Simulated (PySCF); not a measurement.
**Computed vibrations of [Lu(HCOO)4]−**

[Lu(HCOO)4]− (singlet in the valence; each metal's 4f electrons, 14 of them, lie in its core potential, out of spins and levels). PySCF 2.14.0, RKS BP86, Lu lcecp-1-SVP with ECP60, O def2-SVP, C def2-SVP, H def2-SVP; non-relativistic Hamiltonian with scalar-relativistic core potentials where named; density fitting; no spin-orbit coupling. Central differences of gradients.

```xyz
17

Lu    0.0000    0.0000    0.0000
O     1.4724    0.2882    1.8672
O     1.4724    1.8672    0.2882
C     1.8803    1.3926    1.3926
H     2.6430    1.9818    1.9818
O    -1.4724   -0.2882    1.8672
O    -1.4724   -1.8672    0.2882
C    -1.8803   -1.3926    1.3926
H    -2.6430   -1.9818    1.9818
O     1.4724   -1.8672   -0.2882
O     1.4724   -0.2882   -1.8672
C     1.8803   -1.3926   -1.3926
H     2.6430   -1.9818   -1.9818
O    -1.4724    1.8672   -0.2882
O    -1.4724    0.2882   -1.8672
C    -1.8803    1.3926   -1.3926
H    -2.6430    1.9818   -1.9818
```

Run from Python with OMP_NUM_THREADS=4. Where DIIS fails, smearing, a level shift and second-order steps follow.
It took 3.5 min on 4 threads of Arm Neoverse V2 (shared host).

(1) What are the harmonic wavenumbers and infrared intensities?

(2) Is this a minimum?

An lcecp potential fixes the number of 4f electrons, so in runs with it no electron can move into or out of that shell.

Results:

(1) Modes are labelled in D2d; negative numbers are unstable modes, those under 60 cm⁻¹ near the noise; a finer grid moves soft modes by up to 10 cm⁻¹.
| cm⁻¹ | km/mol | symmetry |
| --- | --- | --- |
| -103 | – | a2 |
| -74 | – | b1 |
| 68 | 0.0 | b1 |
| 84 | 1.7 | e |
| 84 | 1.7 | e |
| 94 | 1.5 | b2 |
| 99 | 0.0 | a1 |
| 117 | 0.8 | e |
| 117 | 0.8 | e |
| 154 | 0.0 | a2 |
| 208 | 20.5 | e |
| 208 | 20.5 | e |
| 226 | 0.0 | b1 |
| 227 | 0.6 | e |
| 227 | 0.6 | e |
| 241 | 60.6 | e |
| 241 | 60.6 | e |
| 247 | 2.1 | b2 |
| 257 | 0.0 | a1 |
| 270 | 185.9 | b2 |
| 279 | 0.0 | a1 |
| 786 | 57.6 | e |
| 786 | 57.6 | e |
| 788 | 112.2 | b2 |
| 800 | 0.0 | a1 |
| 1013 | 0.0 | e |
| 1013 | 0.0 | e |
| 1014 | 0.0 | b2 |
| 1014 | 0.0 | a1 |
| 1307 | 0.0 | a2 |
| 1308 | 0.0 | b1 |
| 1309 | 47.3 | e |
| 1309 | 47.3 | e |
| 1365 | 151.6 | e |
| 1365 | 151.6 | e |
| 1366 | 243.2 | b2 |
| 1372 | 0.0 | a1 |
| 1583 | 0.0 | a2 |
| 1622 | 0.0 | b1 |
| 1639 | 599.3 | e |
| 1639 | 599.3 | e |
| 2826 | 298.8 | e |
| 2826 | 298.8 | e |
| 2827 | 503.3 | b2 |
| 2834 | 0.0 | a1 |

(2) No: 2 unstable; the lowest moves the atoms so:
```
Lu   0.00  0.00  0.00
O    0.24 -0.08 -0.22
O   -0.24  0.22  0.08
C    0.00  0.07 -0.07
H    0.00  0.08 -0.08
O    0.24 -0.08  0.22
O   -0.24  0.22 -0.08
C    0.00  0.07  0.07
H    0.00  0.08  0.08
O   -0.24 -0.22 -0.08
O    0.24  0.08  0.22
C    0.00 -0.07  0.07
H    0.00 -0.08  0.08
O   -0.24 -0.22  0.08
O    0.24  0.08 -0.22
C    0.00 -0.07 -0.07
H    0.00 -0.08 -0.08
```
